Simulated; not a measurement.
One start relaxed at several levels (unnamed code in def2-TZVP with def2 ECPs; PBE unrestricted, r2SCAN unrestricted, B3LYP (VWN5) unrestricted, PBE0 unrestricted): [HfCl2(OSiH3)]+, multiplicity 1.

```xyz
8

Hf     0.9526     0.0322     1.4500
Cl     0.3037    -0.7342     3.4749
Cl     1.3246     2.1803     1.8746
O     -0.3276    -0.1135     0.2049
Si    -0.5474    -0.3090    -1.4920
H     -0.0751     0.9673    -2.0507
H     -1.9733    -0.6016    -1.6539
H      0.3425    -1.4214    -1.8078
```
Charge +1, spin multiplicity 1.

Bonds are judged by distance (1.2 times the sum of covalent radii, 1.32 for bridging hydrogen, 1.5 where pieces are held stiffly; atoms across a flat four-ring of two O, N, S or halogen bridges, and doubly bridged s-block atoms, are not joined).

| level | first stationary point | lowering from it (kcal/mol) | final structure | point group | O–Si bonds (Å) | Cl–Hf bonds (Å) | Hf–O bonds (Å) | lowest mode (cm⁻¹) | rough cost (core-s, shared machine) |
|---|---|---|---|---|---|---|---|---|---|
| PBE | minimum | 0.0 | lost Hf–Si, centre pyramidal, angles summing to 323° (bonds: 2 Cl–Hf, 1 Hf–O, 3 H–Si, 1 O–Si) | Cs | 1.731 | 2.288 | 1.858 | 35 | 500 |
| r2SCAN | minimum | 0.0 | lost Hf–Si, centre pyramidal, angles summing to 325° (bonds: 2 Cl–Hf, 1 Hf–O, 3 H–Si, 1 O–Si) | Cs | 1.712 | 2.281 | 1.851 | 27 | 900 |
| B3LYP (VWN5) | minimum | 0.0 | lost Hf–Si, centre pyramidal, angles summing to 330° (bonds: 2 Cl–Hf, 1 Hf–O, 3 H–Si, 1 O–Si) | Cs | 1.721 | 2.295 | 1.857 | 24 | 900 |
| PBE0 | minimum | 0.0 | … | Cs | … | … | … | 32 | 900 |

**Question.** Estimate the withheld PBE0 entries.

**Answer.** 
- PBE0, final structure: lost Hf–Si, centre pyramidal, angles summing to 328° (bonds: 2 Cl–Hf, 1 Hf–O, 3 H–Si, 1 O–Si)
- PBE0, O–Si bonds (Å): 1.713
- PBE0, Cl–Hf bonds (Å): 2.277
- PBE0, Hf–O bonds (Å): 1.844

No other multiplicity that converged ends lower. At the end point <S²> = 0.00. Spin–orbit coupling is left out, which matters for heavy atoms.
